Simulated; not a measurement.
All-electron atom: Bk66+ in [Ar] 3d10 4s2 4p1 (the NIST ground configuration). Method: Dirac Kohn-Sham, PBE, spin-unpolarised, spherical densities, finite nucleus; open shells fill j = l - 1/2 first; Fermi nuclear charge, rms radius 5.82 fm (estimated from 0.836 A^(1/3) + 0.57 fm); computed with a radial shooting solver on a logarithmic mesh with Libxc functionals.

Unscreened Slater integrals over Kohn-Sham orbitals (cm^-1). Large and small components are both included. Empty in this configuration: 4p3/2.

\begin{tabular}{lr}
integral & value \\ \hline
F0(4p1/2,4p1/2) & 763470 \\
F0(4p1/2,4s1/2) & 753730 \\
G1(4p1/2,4s1/2) & 492500 \\
F0(4p1/2,3d5/2) & 946280 \\
G3(4p1/2,3d5/2) & 98883 \\
F0(4p1/2,3d3/2) & 955260 \\
G1(4p1/2,3d3/2) & 96857 \\
F0(4p1/2,4p3/2) & 724970 \\
G2(4p1/2,4p3/2) & 344880 \\
F0(4s1/2,4s1/2) & 745300 \\
F0(4s1/2,3d5/2) & 925040 \\
G2(4s1/2,3d5/2) & 93502 \\
F0(4s1/2,3d3/2) & 933030 \\
G2(4s1/2,3d3/2) & 91260 \\
F0(4s1/2,4p3/2) & 717480 \\
G1(4s1/2,4p3/2) & 464610 \\
F0(3d5/2,3d5/2) & 1555500 \\
F2(3d5/2,3d5/2) & 801790 \\
F4(3d5/2,3d5/2) & 518080 \\
F0(3d5/2,3d3/2) & 1587600 \\
F2(3d5/2,3d3/2) & 811050 \\
G2(3d5/2,3d3/2) & 783260 \\
G4(3d5/2,3d3/2) & 505690 \\
F0(3d5/2,4p3/2) & 877410 \\
F2(3d5/2,4p3/2) & 261260 \\
G1(3d5/2,4p3/2) & 82918 \\
G3(3d5/2,4p3/2) & 85097 \\
F0(3d3/2,3d3/2) & 1622700 \\
F2(3d3/2,3d3/2) & 823810 \\
F0(3d3/2,4p3/2) & 885070 \\
F2(3d3/2,4p3/2) & 254630 \\
G1(3d3/2,4p3/2) & 82652 \\
G3(3d3/2,4p3/2) & 82783 \\
F0(4p3/2,4p3/2) & 693990 \\
F2(4p3/2,4p3/2) & 355280 \\
\end{tabular}

Time and hardware: the run behind this took 0.09 s of wall time on one thread (processor not recorded).
